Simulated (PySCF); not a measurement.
Which level of theory gave which numbers?

Compound: C2H5N3Si.
Z-matrix (Å and degrees, PBE0-D3(BJ)/def2-SVP geometry), rows numbered from 1:
```
Si
N   1  1.7829
C   2  1.3742  1  128.66
N   3  1.3018  2  111.27  1  -177.20
N   4  1.3620  3  107.45  2     0.15
C   5  1.3019  4  107.52  3     0.01
H   1  1.4867  2  106.67  3   -31.87
H   1  1.4884  2  110.10  3    88.21
H   1  1.4867  2  106.72  3  -151.67
H   3  1.0898  2  123.31  1     3.33
H   6  1.0898  2  123.32  1    -3.31
```

The closed-shell ground state was solved 7 times with PySCF (density fitting, gas phase), always in the pcSseg-2 basis (293 functions), with these functionals: B97-2, BHandHLYP, BLYP, HF, KT3, LC-wPBE and mPW1PW91.

| row | total energy (Eh) | HOMO (eV) | LUMO (eV) | dipole (D) |
| --- | --- | --- | --- | --- |
| P | -532.9820 | -7.24 | -0.49 | 5.73 |
| Q | -532.9951 | -5.78 | -1.22 | 5.61 |
| R | -532.8091 | -10.34 | 1.51 | 5.99 |
| S | -533.0090 | -7.56 | -0.52 | 5.77 |
| T | -539.0779 | -6.18 | -1.32 | 5.45 |
| U | -531.0060 | -10.00 | 2.16 | 6.07 |
| V | -532.9112 | -8.69 | 0.25 | 5.95 |

Q: Which functional belongs to which row?

A: P = B97-2, Q = BLYP, R = LC-wPBE, S = mPW1PW91, T = KT3, U = HF, V = BHandHLYP. By rising HOMO–LUMO gap: BLYP (GGA) 4.56 eV; KT3 (GGA) 4.86 eV; B97-2 (global hybrid, 21 % exact exchange) 6.75 eV; mPW1PW91 (global hybrid, 25 % exact exchange) 7.04 eV; BHandHLYP (global hybrid, 50 % exact exchange) 8.94 eV; LC-wPBE (range-separated hybrid) 11.85 eV; HF (all exact exchange) 12.16 eV. Total energies of different functionals aren't bounds to one another; each is stationary for its own functional.

Wall-clock times with 11 atoms in the input: HF/pcSseg-2 NMR shielding, 26 s; B97-2/pcSseg-2 NMR shielding, 41 s; mPW1PW91/pcSseg-2 NMR shielding, 43 s; KT3/pcSseg-2 NMR shielding, 55 s; BLYP/pcSseg-2 NMR shielding, 55 s; BHandHLYP/pcSseg-2 NMR shielding, 61 s; LC-wPBE/pcSseg-2 NMR shielding, 75 s. They ran on one thread of Arm Neoverse V1. Each time covers all that its run computed. The hosts were shared, so the times are rough.
